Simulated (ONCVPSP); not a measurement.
PBE ONCV dataset for Rh, fully relativistic all-electron reference.

Input for ONCVPSP 4.0.1:

```
# ATOM AND REFERENCE CONFIGURATION
# atsym  z   nc   nv     iexc    psfile
  Rh 45.00    6    4        4      upf
#
#   n    l    f
    1    0    2.00
    2    0    2.00
    2    1    6.00
    3    0    2.00
    3    1    6.00
    3    2   10.00
    4    0    2.00
    4    1    6.00
    4    2    7.00
    5    0    2.00
#
# PSEUDOPOTENTIAL AND OPTIMIZATION
# lmax
    2
#
#   l,   rc,      ep,       ncon, nbas, qcut
    0    1.60    0.00    4    7    8.50
    1    1.45    0.00    4    7   10.90
    2    1.45    0.00    3    7    8.40
#
# LOCAL POTENTIAL
# lloc, lpopt,  rc(5),   dvloc0
    2    5    1.45    0.00
#
# VANDERBILT-KLEINMAN-BYLANDER PROJECTORs
# l, nproj, debl
    0    2    3.50
    1    3    0.40
    2    0    1.10
#
# MODEL CORE CHARGE
# icmod, fcfact, rcfact
    1    0.75    0.00
#
# LOG DERIVATIVE ANALYSIS
# epsh1, epsh2, depsh
   -5.00    5.00    0.04
#
# OUTPUT GRID
# rlmax, drl
    6.00    0.01
#
# TEST CONFIGURATIONS
# ncnf
    4
# nvcnf
#   n    l    f
    4
    4    0    2.00
    4    1    6.00
    4    2    8.00
    5    0    1.00
#
    4
    4    0    2.00
    4    1    6.00
    4    2    8.00
    5    0    0.00
#
    4
    4    0    2.00
    4    1    6.00
    4    2    7.00
    5    0    0.00
#
    4
    4    0    2.00
    4    1    6.00
    4    2    8.50
    5    0    0.50
#
```

Command:

```bash
oncvpspr.x < Rh.dat > Rh.out
```

Output (shortened: citation, most of the input echo, consistency checks and plot data are left out):

```
ONCVPSP  (Optimized Norm-Conservinng Vanderbilt PSeudopotential)
relativistic version 4.0.1

#   n    l    f        energy (Ha)
    1    0    2.00    -8.4634083D+02
    2    0    2.00    -1.2279479D+02
    2    1    6.00    -1.0838466D+02    -1.1369911D+02
    3    0    2.00    -2.2061175D+01
    3    1    6.00    -1.7587823D+01    -1.8502163D+01
    3    2   10.00    -1.1109102D+01    -1.1289434D+01
    4    0    2.00    -3.1625504D+00
    4    1    6.00    -1.9335861D+00    -2.0784848D+00
    4    2    7.00    -3.1276367D-01    -3.2836515D-01
    5    0    2.00    -1.9544720D-01

Reference configufation results
  iterations    25
  all-electron total energy (Ha)   -4.78493516D+03

Begin loop to  construct optimized pseudo wave functions
and semi-local pseudopoentials for all angular momenta

Calculating optimized projector #   1

 for l=   0

    Fraction of norm inside rc  0.953299
    Optimizing pswf for qcut=   8.51 a_B^-1,  ecut=  36.21 Ha
    Residual kinetic energy error=  4.80D-07 Ha

    Energy error per electron        Cutoff
         Ha          eV             Ha
         0.01000     0.27211       18.33
         0.00100     0.02721       23.98
         0.00010     0.00272       28.32
         0.00001     0.00027       31.78

Calculating optimized projector #   2

 for l=   0

    Fraction of norm inside rc  0.056909
    Optimizing pswf for qcut=   8.51 a_B^-1,  ecut=  36.21 Ha
    Residual kinetic energy error=  6.21D-07 Ha

    Energy error per electron        Cutoff
         Ha          eV             Ha
         0.01000     0.27211       14.03
         0.00100     0.02721       21.90
         0.00010     0.00272       27.54
         0.00001     0.00027       31.87

WARNING wellstate: negative energy specified for n= 5 l=  1
WARNING scattering state with energy  0.25000000
WARNING will be used for the first projector

   Wellstate for l =  1  n =  5 kap= -2
     eigenvalue =   0.2500
     asymptotic potential =   0.7500
     half-point radius =  3.4519

   Wellstate for l =  1  n =  6 kap= -2
     eigenvalue =   0.6500
     asymptotic potential =   1.1500
     half-point radius =  5.6693

Calculating optimized projector #   1

 for l=   1

    Fraction of norm inside rc  0.839161
    Optimizing pswf for qcut=  10.89 a_B^-1,  ecut=  59.27 Ha
    Residual kinetic energy error=  1.30D-07 Ha

    Energy error per electron        Cutoff
         Ha          eV             Ha
         0.01000     0.27211       23.02
         0.00100     0.02721       33.93
         0.00010     0.00272       41.59
         0.00001     0.00027       47.40

Calculating optimized projector #   2

 for l=   1

    Fraction of norm inside rc  0.066063
    Optimizing pswf for qcut=  10.89 a_B^-1,  ecut=  59.27 Ha
    Residual kinetic energy error=  2.83D-08 Ha

    Energy error per electron        Cutoff
         Ha          eV             Ha
         0.01000     0.27211       10.81
         0.00100     0.02721       29.78
         0.00010     0.00272       39.37
         0.00001     0.00027       46.45

Calculating optimized projector #   3

 for l=   1

    Fraction of norm inside rc  0.034312
    Optimizing pswf for qcut=  10.89 a_B^-1,  ecut=  59.27 Ha
    Residual kinetic energy error=  1.65D-08 Ha

    Energy error per electron        Cutoff
         Ha          eV             Ha
         0.01000     0.27211        9.73
         0.00100     0.02721       27.35
         0.00010     0.00272       37.77
         0.00001     0.00027       45.47

   Wellstate for l =  1  n =  5 kap=  1
     eigenvalue =  -1.6785

   Wellstate for l =  1  n =  6 kap=  1
     eigenvalue =   0.6289

Calculating optimized projector #   1

 for l=   1

    Fraction of norm inside rc  0.859322
    Optimizing pswf for qcut=  10.89 a_B^-1,  ecut=  59.27 Ha
    Residual kinetic energy error=  1.31D-07 Ha

    Energy error per electron        Cutoff
         Ha          eV             Ha
         0.01000     0.27211       21.29
         0.00100     0.02721       33.50
         0.00010     0.00272       41.39
         0.00001     0.00027       47.27

Calculating optimized projector #   2

 for l=   1

    Fraction of norm inside rc  0.065055
    Optimizing pswf for qcut=  10.89 a_B^-1,  ecut=  59.27 Ha
    Residual kinetic energy error=  3.54D-08 Ha

    Energy error per electron        Cutoff
         Ha          eV             Ha
         0.01000     0.27211       11.14
         0.00100     0.02721       29.31
         0.00010     0.00272       39.39
         0.00001     0.00027       46.63

Calculating optimized projector #   3

 for l=   1

    Fraction of norm inside rc  0.034132
    Optimizing pswf for qcut=  10.89 a_B^-1,  ecut=  59.27 Ha
    Residual kinetic energy error=  2.19D-08 Ha

    Energy error per electron        Cutoff
         Ha          eV             Ha
         0.01000     0.27211       10.12
         0.00100     0.02721       26.56
         0.00010     0.00272       37.77
         0.00001     0.00027       45.67

Calculating optimized projector #   1

 for l=   2

    Fraction of norm inside rc  0.548129
    Optimizing pswf for qcut=   8.39 a_B^-1,  ecut=  35.18 Ha
    Residual kinetic energy error=  9.09D-06 Ha

    Energy error per electron        Cutoff
         Ha          eV             Ha
         0.01000     0.27211       20.54
         0.00100     0.02721       26.21
         0.00010     0.00272       30.79
         0.00001     0.00027       35.40

Calculating optimized projector #   1

 for l=   2

    Fraction of norm inside rc  0.559969
    Optimizing pswf for qcut=   8.39 a_B^-1,  ecut=  35.18 Ha
    Residual kinetic energy error=  1.05D-05 Ha

    Energy error per electron        Cutoff
         Ha          eV             Ha
         0.01000     0.27211       20.85
         0.00100     0.02721       26.48
         0.00010     0.00272       31.04
         0.00001     0.00027       35.69

Construct Vanderbilt / Kleinmman-Bylander projectors

B matrix Hermiticity error, ll=  0  kap= -1
   1   2    3.3250D-04

  Orthonormal projector coefficients  1.2110E+01  1.9817E+00

B matrix Hermiticity error, ll=  1  kap= -2
   1   2    2.7982D-04
   1   3   -2.4379D-04
   2   3    1.5186D-05

  Orthonormal projector coefficients  8.2727E+00  1.2180E+00 -3.2654E-01

B matrix Hermiticity error, ll=  1  kap=  1
   1   2    3.0250D-04
   1   3   -2.6161D-04
   2   3    1.5699D-05

  Orthonormal projector coefficients  7.9006E+00  1.1624E+00 -3.2352E-01

 Orthonormal scalar projector coefficients, l =  1
  8.1417E+00  1.2040E+00 -3.2392E-01  1.3473E-03 -5.2465E-04  1.4777E-05

 Orthonormal spin-orbit projector coefficients, l =  1
  4.6379E-01 -2.2463E-01  6.3375E-02 -2.5128E-02  5.9980E-03 -2.6665E-04

 Orthonormal scalar projector coefficients, l =  2

 Orthonormal spin-orbit projector coefficients, l =  2

Model core correction analysis
  based on d2Exc/dn_idn_j

d2excae - all-electron derivatives

   -2.657831D-02   -2.341253D-02   -1.365296D-02   -1.127829D-03
   -2.347344D-02   -2.152903D-02   -1.347422D-02   -8.707301D-04
   -1.395613D-02   -1.379879D-02   -1.010639D-02   -4.220907D-04
   -1.337052D-03   -1.166356D-03   -7.788737D-04   -1.028331D-04

d2excps - pseudofunction derivatives with no core correction

   -4.243754D-02   -3.371181D-02   -1.895226D-02   -2.139947D-03
   -3.380741D-02   -3.104058D-02   -1.927496D-02   -1.324679D-03
   -1.942358D-02   -1.977928D-02   -1.436392D-02   -5.534899D-04
   -2.465065D-03   -1.783798D-03   -1.107748D-03   -1.925281D-04

rms 2nd derivative error    6.630354E-03

Polynomial model core charge

d2excps - pseudofunction derivatives with core correction

   -3.065658D-02   -2.882968D-02   -1.760097D-02   -1.131435D-03
   -2.892408D-02   -2.841216D-02   -1.852117D-02   -8.879730D-04
   -1.807148D-02   -1.902494D-02   -1.419838D-02   -4.181630D-04
   -1.456037D-03   -1.346618D-03   -9.718768D-04   -1.090879D-04

rms 2nd derivative error    3.751673E-03

Pseudoatom total energy -110.739106

Diagnostic tests using Vanderbilt-Kleinman-Bylander pseudopotentials
  relativistic with J = L +/- 1/2 projectors

   l  kap   rcore       rmatch      e in        delta e    norm test   slope test

   0  -1   1.6045276   1.6532446  -3.1625504   0.0000043   1.0001732   1.0001610
   0  -1   1.6045276   1.6532446  -0.1954472   0.0000044   1.0000424   1.0000334

   1  -2   1.4580738   1.5023441  -1.9335861   0.0000000   1.0001635   1.0001891
   1   1   1.4580738   1.5023441  -2.0784848   0.0000082   1.0001764   1.0001828
   1  -2   1.4580738   1.5023441   0.2500000   0.0000279   1.0003618   1.0003618
   1   1   1.4580738   1.5023441   0.2288849   0.0000386   1.0003656   1.0003656
   1  -2   1.4580738   1.5023441   0.6500000   0.0000419   1.0003770   1.0003770
   1   1   1.4580738   1.5023441   0.6385161   0.0000554   1.0003764   1.0003764

   2  -3   1.4580738   1.5023441  -0.3127637  -0.0061818   1.0003588   0.9838491
   2   2   1.4580738   1.5023441  -0.3283651   0.0094197   0.9993218   1.0241598

Diagnostic tests using Vanderbilt-Kleinman-Bylander pseudopotentials
  relativistic with scalar and spin-orbit non-local projectors

   l  kap   rcore       rmatch      e in        delta e    norm test   slope test

   0  -1   1.6045276   1.6532446  -3.1625504   0.0000043   1.0001732   1.0001610
   0  -1   1.6045276   1.6532446  -0.1954472   0.0000044   1.0000424   1.0000334

   1  -2   1.4580738   1.5023441  -1.9335861  -0.0003189   1.0001635   1.0000466
   1   1   1.4580738   1.5023441  -2.0784848  -0.0003166   1.0001670   1.0000434
   1  -2   1.4580738   1.5023441   0.2500000  -0.0000719   1.0003000   1.0003000
   1   1   1.4580738   1.5023441   0.2288849  -0.0000234   1.0003157   1.0003157
   1  -2   1.4580738   1.5023441   0.6500000  -0.0000138   1.0003293   1.0003293
   1   1   1.4580738   1.5023441   0.6385161   0.0000268   1.0003449   1.0003449

   2  -3   1.4580738   1.5023441  -0.3127637  -0.0061818   1.0003588   0.9838491
   2   2   1.4580738   1.5023441  -0.3283651   0.0094197   0.9993218   1.0241598

Ghost test for J = L + 1/2

 Testing for bound ghosts
   n   l    E NL Schr. Eq   E Basis Diag.   E Cutoff

   1   0       -3.162546       -3.162543     74.01
   2   0       -0.195443       -0.131303     74.01

   2   1       -1.933586       -1.933576    142.83

 Testing for highly-localized positive-energy ghosts
       l    <radius>/rc     E Basis Diag.   E Cutoff

       0        0.933038       13.540986     74.01  WARNING - GHOST(+)

Ghost test for J = L - 1/2

 Testing for bound ghosts
   n   l    E NL Schr. Eq   E Basis Diag.   E Cutoff

   1   0       -3.162546       -3.162543     74.01
   2   0       -0.195443       -0.131303     74.01

   2   1       -2.078477       -2.078475    142.83

 Testing for highly-localized positive-energy ghosts
       l    <radius>/rc     E Basis Diag.   E Cutoff

       0        0.933038       13.540986     74.01  WARNING - GHOST(+)

Test configuration 0

   n   l kap    f        eae           eps        diff
   1   0  -1  2.0000 -846.34082576
   2   0  -1  2.0000 -122.79478612
   2   1  -2  4.0000 -108.38466367
   2   1   1  2.0000 -113.69911013
   3   0  -1  2.0000  -22.06117520
   3   1  -2  4.0000  -17.58782270
   3   1   1  2.0000  -18.50216264
   3   2  -3  6.0000  -11.10910244
   3   2   2  4.0000  -11.28943367
   4   0  -1  2.0000   -3.16255036   -3.16254605    4.31E-06
   4   1  -2  4.0000   -1.93358615   -1.93358615    0.00E+00
   4   1   1  2.0000   -2.07848480   -2.07847656    8.24E-06
   4   2  -3  4.2000   -0.31276367   -0.31894544   -6.18E-03
   4   2   2  2.8000   -0.32836515   -0.31894544    9.42E-03
   5   0  -1  2.0000   -0.19544720   -0.19544281    4.39E-06

    Total energies and differences
      AE_ref= -4.78493516E+03  AE_tst= -4.78493516E+03  dif=  0.00E+00
      PS_ref= -1.10739106E+02  PS_tst= -1.10739106E+02  dif=  1.42E-13
      PSP excitation error= -1.42E-13

Test configuration 1

   n   l kap    f        eae           eps        diff
   1   0  -1  2.0000 -846.20405329
   2   0  -1  2.0000 -122.64944065
   2   1  -2  4.0000 -108.23981457
   2   1   1  2.0000 -113.55445706
   3   0  -1  2.0000  -21.91819834
   3   1  -2  4.0000  -17.44484373
   3   1   1  2.0000  -18.35912855
   3   2  -3  6.0000  -10.96541991
   3   2   2  4.0000  -11.14572175
   4   0  -1  2.0000   -3.02995362   -3.03097846   -1.02E-03
   4   1  -2  4.0000   -1.80730379   -1.80758409   -2.80E-04
   4   1   1  2.0000   -1.95047326   -1.95089681   -4.24E-04
   4   2  -3  4.8000   -0.21266650   -0.21824643   -5.58E-03
   4   2   2  3.2000   -0.22705946   -0.21824643    8.81E-03
   5   0  -1  1.0000   -0.15805734   -0.15807764   -2.03E-05

    Total energies and differences
      AE_ref= -4.78493516E+03  AE_tst= -4.78502626E+03  dif= -9.11E-02
      PS_ref= -1.10739106E+02  PS_tst= -1.10830078E+02  dif= -9.10E-02
      PSP excitation error= -1.26E-04

Test configuration 2

   n   l kap    f        eae           eps        diff
   1   0  -1  2.0000 -846.48610063
   2   0  -1  2.0000 -122.92722728
   2   1  -2  4.0000 -108.51781652
   2   1   1  2.0000 -113.83255165
   3   0  -1  2.0000  -22.19721819
   3   1  -2  4.0000  -17.72385914
   3   1   1  2.0000  -18.63811852
   3   2  -3  6.0000  -11.24409315
   3   2   2  4.0000  -11.42438059
   4   0  -1  2.0000   -3.31251033   -3.31423979   -1.73E-03
   4   1  -2  4.0000   -2.09121651   -2.09177458   -5.58E-04
   4   1   1  2.0000   -2.23402550   -2.23480988   -7.84E-04
   4   2  -3  4.8000   -0.49332277   -0.49909286   -5.77E-03
   4   2   2  3.2000   -0.50808335   -0.49909286    8.99E-03
   5   0  -1  0.0000   -0.39613364   -0.39613364    0.00E+00

    Total energies and differences
      AE_ref= -4.78493516E+03  AE_tst= -4.78475203E+03  dif=  1.83E-01
      PS_ref= -1.10739106E+02  PS_tst= -1.10555784E+02  dif=  1.83E-01
      PSP excitation error= -1.87E-04

Test configuration 3

   n   l kap    f        eae           eps        diff
   1   0  -1  2.0000 -846.98284549
   2   0  -1  2.0000 -123.42828212
   2   1  -2  4.0000 -109.01859772
   2   1   1  2.0000 -114.33323438
   3   0  -1  2.0000  -22.69603844
   3   1  -2  4.0000  -18.22265476
   3   1   1  2.0000  -19.13699348
   3   2  -3  6.0000  -11.74337819
   3   2   2  4.0000  -11.92369718
   4   0  -1  2.0000   -3.80000455   -3.80157794   -1.57E-03
   4   1  -2  4.0000   -2.57180342   -2.57236469   -5.61E-04
   4   1   1  2.0000   -2.71650943   -2.71724440   -7.35E-04
   4   2  -3  4.2000   -0.93935359   -0.94587416   -6.52E-03
   4   2   2  2.8000   -0.95572741   -0.94587416    9.85E-03
   5   0  -1  0.0000   -0.72287843   -0.72287843    0.00E+00

    Total energies and differences
      AE_ref= -4.78493516E+03  AE_tst= -4.78403502E+03  dif=  9.00E-01
      PS_ref= -1.10739106E+02  PS_tst= -1.09838852E+02  dif=  9.00E-01
      PSP excitation error= -1.12E-04

Test configuration 4

   n   l kap    f        eae           eps        diff
   1   0  -1  2.0000 -846.14427933
   2   0  -1  2.0000 -122.58623170
   2   1  -2  4.0000 -108.17681699
   2   1   1  2.0000 -113.49154113
   3   0  -1  2.0000  -21.85556949
   3   1  -2  4.0000  -17.38220797
   3   1   1  2.0000  -18.29648593
   3   2  -3  6.0000  -10.90254018
   3   2   2  4.0000  -11.08283553
   4   0  -1  2.0000   -2.97050668   -2.97199428   -1.49E-03
   4   1  -2  4.0000   -1.75036179   -1.75076333   -4.02E-04
   4   1   1  2.0000   -1.89284778   -1.89345506   -6.07E-04
   4   2  -3  5.1000   -0.16769043   -0.17298409   -5.29E-03
   4   2   2  3.4000   -0.18149687   -0.17298409    8.51E-03
   5   0  -1  0.5000   -0.14026851   -0.14030188   -3.34E-05

    Total energies and differences
      AE_ref= -4.78493516E+03  AE_tst= -4.78504946E+03  dif= -1.14E-01
      PS_ref= -1.10739106E+02  PS_tst= -1.10853164E+02  dif= -1.14E-01
      PSP excitation error= -2.41E-04
```

The run took about 4.9 s on one core of a shared server CPU.
